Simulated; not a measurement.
A set of 12 reactions (ligand exchange), with CCSD(T)/CBS values in kJ/mol:

| reaction | ΔE |
| --- | --- |
| `B/C(N)=[CH]/[SnH3]` + `[NH2][Al]([F])[SH]` → `B[NH][Al]([F])[SH]` + `N/C=[CH]/[SnH3]` | -99.2 |
| `CSC[SeH]` + `OPO` → `OP(O)[SeH]` + `CSC` | -69.2 |
| `CC(C)(C)C[SiH3]` + `BNCC=C` → `BN([SiH3])CC=C` + `CC(C)(C)C` | -48.3 |
| `F[SiH]([SeH])O[SiH3]` + `CBN` → `CBN[SiH3]` + `O[SiH](F)[SeH]` | 63.3 |
| `F[SiH]([SiH3])[CH2][AlH2]` + `C=C[Si](O)(O)O` → `C=C[Si](O)(O)O[SiH3]` + `F[SiH2][CH2][AlH2]` | -104.6 |
| `O[SiH]([GeH3])[CH2][GaH2]` + `O[SiH](O)F` → `O[SiH](F)[O][GeH3]` + `O[SiH2][CH2][GaH2]` | -24.7 |
| `C=N[SiH2]N` + CH₃NH₂ → `CN[SiH2]N` + `C=N` | -16.3 |
| `CO[SiH](F)S[SiH2]Cl` + `CO[SiH2]N` → `CO[SiH2]N[SiH2]Cl` + `CO[SiH](F)S` | -3.2 |
| `[GeH3][Te][GeH3]` + `NCS` → `NC[S][GeH3]` + `[GeH3][TeH]` | 16.6 |
| `BC(Cl)C(=C)F` + `N[SiH](F)F` → `BN[SiH](F)F` + `C=C(F)CCl` | -117.9 |
| `CB[SiH2][SiH2][AlH2]` + CH₃OH → `CO[SiH2][AlH2]` + `CB[SiH3]` | -52.0 |
| `[NH2][GeH2][Si](N)(F)F` + H–F → `[NH2][GeH2][F]` + `N[SiH](F)F` | -77.1 |

Isolated molecules relaxed with PBE0-D4/def2-TZVP; ΔE leaves out vibrations. CCSD(T)/CBS is the MP2 limit (def2-TZVPP, def2-QZVPP) plus CCSD(T) − MP2 in def2-TZVPP, frozen cores. This one scheme is used for every species. Double bonds are as drawn, so ΔE can hold a change between cis and trans. Functionals use def2-TZVPP. B3LYP here is the variant with VWN-RPA as its local correlation; programs differ in this. Elements past krypton have def2 core potentials. For Ga, Ge, Se, Sn, Te outer-core shells are correlated without core-valence functions, which leaves a few kJ/mol of doubt a bond. Scalar relativity is left out up to krypton. One conformer a species, not always the lowest. Close contacts that the SMILES don't draw, and that count in the energies: H···Al 2.02 Å in `B[NH][Al]([F])[SH]`; Ga···O 2.24 Å in `O[SiH]([GeH3])[CH2][GaH2]`; Ga···O 2.24 Å in `O[SiH2][CH2][GaH2]`; Cl···B 2.12 Å in `BC(Cl)C(=C)F`.

Problem. Give the mean, mean absolute and largest difference (level minus CCSD(T)/CBS, kJ/mol) for: PBE-D4, r2SCAN-D4, B3LYP-D4, ωB97M-V, B2PLYP, r2SCAN, PBE0, HF/def2-TZVPP, SCS-MP2/def2-TZVPP, CCSD(T)/def2-TZVPP, HF/def2-QZVPP, MP2/def2-QZVPP, HF/CBS(def2), MP2/CBS(def2). (An estimate is asked.)

Solution. The calculation gave: 
```
             level   mean  mean absolute  largest
            PBE-D4    8.7           12.4     36.2
         r2SCAN-D4    1.1            6.2    -14.0
          B3LYP-D4   -1.2            2.7     -6.1
           ωB97M-V   -2.0            3.1     -7.5
            B2PLYP   -4.4            5.3    -16.0
            r2SCAN    0.6            6.2    -14.4
              PBE0    4.0            7.3     21.9
     HF/def2-TZVPP  -16.4           19.5    -48.6
SCS-MP2/def2-TZVPP   -6.0            7.8    -17.5
CCSD(T)/def2-TZVPP   -1.8            2.8      6.1
     HF/def2-QZVPP  -17.2           20.5    -50.7
    MP2/def2-QZVPP   -1.4            3.4     -9.3
      HF/CBS(def2)  -17.3           20.6    -51.1
     MP2/CBS(def2)   -0.4            3.0     -7.8
```

The largest T1 diagnostic in the set is 0.014, for `B/C(N)=[CH]/[SnH3]` (customary mark 0.02).

CCSD(T)/CBS is a level of theory with its own doubt, and the functionals carry their triple-zeta basis error, so these figures describe this set and don't rank the functionals.

Wall-clock times of runs on species here (2 to 20 atoms): PBE-D4/def2-TZVPP single point (47 runs), 0.2 to 15 s each on 2 to 4 threads, plus one NVIDIA H100 GPU for 8 of the runs; r2SCAN-D4/def2-TZVPP single point (47 runs), 0.5 to 18 s each on 2 to 4 threads, plus one NVIDIA H100 GPU for 8 of the runs; B97M-V/def2-TZVPP single point (37 runs), 0.45 to 29 s each on 2 to 4 threads, plus one NVIDIA H100 GPU for 3 of the runs; wB97M-V/def2-TZVPP single point (47 runs), 0.55 to 31 s each on 2 to 4 threads, plus one NVIDIA H100 GPU for 8 of the runs; PBE0-D4/def2-TZVP relaxation (47 runs), 0.76 s to 3 min each on 2 to 4 threads, plus one NVIDIA H100 GPU for 10 of the runs; PBE0-D4/def2-TZVP vibrational analysis (35 runs), 1.2 s to 6.2 min each on 2 to 4 threads, plus one NVIDIA H100 GPU for 2 of the runs. They ran on various AMD EPYC, Arm Neoverse and Intel Xeon processors (where recorded). Some hosts and some GPUs were shared, so the times are rough. The program was a development build.
